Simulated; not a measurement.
Results of a calculation; reference values are marked as such.
All-electron atom: Lr in [Rn] 5f14 7s2 7p1 (the NIST ground configuration). Level of theory: scalar-relativistic Kohn-Sham, PBE, spin-polarised, spherical densities, point nucleus; open shells are filled with parallel spins first (spin-orbit coupling, left out, can overturn this in heavy ions); hard spherical wall at 5 bohr (a radial shooting solver on a logarithmic mesh with Libxc functionals).

Unscreened Slater integrals over Kohn-Sham orbitals (eV). They are taken over the spin-up orbitals. Empty in this configuration: 6d.

integral     value
F0(7p,7p)   7.9177
F2(7p,7p)   4.6578
F0(7p,7s)   8.2325
G1(7p,7s)   5.0749
F0(7p,5f)   9.9814
F2(7p,5f)   2.1128
G2(7p,5f)  0.65085
G4(7p,5f)  0.57941
F0(7p,6p)   9.4847
F2(7p,6p)   3.0042
G0(7p,6p)  0.66032
G2(7p,6p)  0.93281
F0(7p,6d)   8.6220
F2(7p,6d)   4.2149
G1(7p,6d)   2.9013
G3(7p,6d)   2.3524
F0(7s,7s)   8.6911
F0(7s,5f)   10.690
G3(7s,5f)  0.59692
F0(7s,6p)   10.232
G1(7s,6p)   1.3225
F0(7s,6d)   9.2206
G2(7s,6d)   4.1390
F0(5f,5f)   24.993
F2(5f,5f)   12.332
F4(5f,5f)   8.0510
F6(5f,5f)   5.9147
F0(5f,6p)   18.694
F2(5f,6p)   7.8329
G2(5f,6p)   4.7862
G4(5f,6p)   3.5565
F0(5f,6d)   12.592
F2(5f,6d)   3.4694
F4(5f,6d)   1.7009
G1(5f,6d)   1.6973
G3(5f,6d)   1.2775
G5(5f,6d)  0.96171
F0(6p,6p)   16.189
F2(6p,6p)   8.7953
F0(6p,6d)   11.917
F2(6p,6d)   5.3418
G1(6p,6d)   5.6274
G3(6p,6d)   3.4749
F0(6d,6d)   10.118
F2(6d,6d)   5.4495
F4(6d,6d)   3.6199

Derived for the open shells (J is the average intra-shell exchange parameter used in DFT+U). 7p: J = F2/5 = 0.9316 eV.

Timing: the calculation behind this took 0.54 s on one thread (processor not recorded).
